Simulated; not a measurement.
Minus the highest occupied eigenvalue as an estimate of the ionisation energy, Bk to Bk19+. The LB94 potential has the -1/r tail that LDA and GGA lack but no energy functional. Calculated with a radial shooting solver on a logarithmic mesh with Libxc functionals: Dirac Kohn-Sham, LB94 model potential, spin-unpolarised, spherical densities, finite nucleus; open shells fill j = l - 1/2 first; Fermi nuclear charge, rms radius 5.82 fm (estimated from 0.836 A^(1/3) + 0.57 fm).

species       configuration   HOMO  -e(HOMO) (eV)  <r> (bohr)  IE, NIST (eV)       kind
Bk             [Rn] 5f9 7s2  7s1/2          7.311        3.70          6.198       exp.
Bk+            [Rn] 5f9 7s1  7s1/2         13.721        3.38           11.9  semi-emp.
Bk2+               [Rn] 5f9  5f7/2         23.841        1.24           21.6  semi-emp.
Bk3+               [Rn] 5f8  5f7/2         38.468        1.17           36.0  semi-emp.
Bk4+               [Rn] 5f7  5f7/2         54.527        1.12             56     theory
Bk5+               [Rn] 5f6  5f5/2         73.634        1.06             70     theory
Bk6+               [Rn] 5f5  5f5/2         92.218        1.03             90     theory
Bk7+               [Rn] 5f4  5f5/2         111.79       1.000            114     theory
Bk8+           [Hg] 5f6 6p3  5f5/2         121.81        1.02            130     theory
Bk9+           [Hg] 5f6 6p2  5f5/2         138.99        1.01            147     theory
Bk10+          [Hg] 5f5 6p2  5f5/2         160.14       0.983            171     theory
Bk11+          [Hg] 5f4 6p2  5f5/2         182.11       0.959            195     theory
Bk12+          [Hg] 5f3 6p2  5f5/2         204.86       0.938            218     theory
Bk13+          [Hg] 5f2 6p2  5f5/2         228.36       0.918            240     theory
Bk14+          [Hg] 5f2 6p1  5f5/2         249.41       0.908            259     theory
Bk15+              [Hg] 5f2  5f5/2         270.96       0.898            279     theory
Bk16+              [Hg] 5f1  5f5/2         296.20       0.881            303     theory
Bk17+                  [Hg]  6s1/2         350.63        1.11            339     theory
Bk18+    [Xe] 4f14 5d10 6s1  6s1/2         372.29        1.09            361     theory
Bk19+        [Xe] 4f14 5d10  5d5/2         498.82       0.747            497     theory

Reference values: NIST Atomic Spectra Database (exp. = measured, semi-emp. = semi-empirical, theory = theoretical value adopted there). Spin polarisation and multiplet splitting are left out.

Beside tabulated values, note that spin-unpolarised runs miss the spin-polarisation part of the exchange energy of open shells.

Timing: 20 timed runs behind this took 0.2 to 5.4 s of wall time each (median 0.24 s), on one thread (processor not recorded).
